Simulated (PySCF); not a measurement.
Cl3Se (SMILES Cl[Se+](Cl)Cl), charge +1, singlet, geometry from GFN2-xTB.

Here is a job for PySCF.
```python
from pyscf import gto, scf, dft

mol = gto.Mole()
mol.atom = '''
    Se   -0.171048    0.207352    0.487115
    Cl   -1.497105   -1.145492   -0.461723
    Cl    0.200067    1.623498   -1.044456
    Cl    1.639134   -0.892711    0.531949
'''
mol.basis = '6-31g'
mol.charge = 1
mol.spin = 0
mol.verbose = 4
mol.build()

mf = dft.RKS(mol)
mf.xc = 'blyp'
mf.kernel()
```

What does this run give for the Mulliken (on the basis functions themselves) charges in atom order, nuclear repulsion energy, HOMO energy, total energy, HOMO-LUMO gap, number of basis functions?


| Quantity | Value |
|---|---|
| Mulliken (on the basis functions themselves) charges in atom order | Se1 0.68, Cl2 0.11, Cl3 0.11, Cl4 0.11 |
| nuclear repulsion energy | 572.1384 Eh |
| HOMO energy | -14.01 eV |
| total energy | -3781.326600 Ha |
| HOMO-LUMO gap | 3.50 eV |
| number of basis functions | 66 |
